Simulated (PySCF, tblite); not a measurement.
Isomers of [C9H8]+ (charge +1 and doublet state), one GFN2-xTB conformer each. Single-point energies are computed at B3LYP/pcH-1 (PySCF, gas phase, no added dispersion term), electronic only. GFN2-xTB treats the open shell by occupation alone, and not every SCF solution was tested for stability.

Question: Rank them by B3LYP/pcH-1 energy, lowest first (kcal/mol).
A. `[CH:1]#[C:2]/[C:3](=[CH:4]\[C:5]=[CH+:6])[C:7](=[CH2:8])[CH3:9]` (charge +1 and doublet state) with C2–C3–C7–C8 0°
B. `[CH:1]#[C:2][C@H:3]([C:4]#[C:5][C:6]=[CH+:7])[CH2:8][CH3:9]` (charge +1 and doublet state) with C2–C3–C8–C9 -175°
C. `[CH2+:1][CH:2][C:3]#[C:4][C:5]#[C:6][CH:7]1[CH2:8][CH2:9]1` (charge +1 and doublet state) with H–C1–C2–C3 180° and 0°

Answer: C (0.0), A (7.1), B (47.0).

As drawn, the lowest has a three-membered ring, which the highest lacks. GFN2-xTB itself gives, in the same order: 0.0, 13.2, 34.1. Both levels put the same isomer lowest; measured from each level's own lowest isomer, the values differ by up to 12.9 kcal/mol (C#C[C@H](C#C[C]=[CH+])CC: 34.1 against 47.0).

Question: What happens when harmonic zero-point energies from GFN2-xTB frequencies are added?

Answer: 
| SMILES | ZPE (kcal/mol) | electronic (kcal/mol) | with ZPE (kcal/mol) |
| --- | --- | --- | --- |
| [CH2+][CH]C#CC#CC1CC1 | 80.9 | 0.0 | 0.0 |
| C#C/C(=C\[C]=[CH+])C(=C)C | 79.5 | 7.1 | 5.6 |
| C#C[C@H](C#C[C]=[CH+])CC | 79.3 | 47.0 | 45.5 |

The zero-point energies span 1.6 kcal/mol. The order is unchanged.

Wall-clock times with 17 atoms in the input: PySCF (3 runs), 93 s to 3.8 min each. They ran on one thread of various Arm Neoverse and Intel Xeon processors. The times give a sense of scale. The hosts were shared with other jobs, which can slow a run.
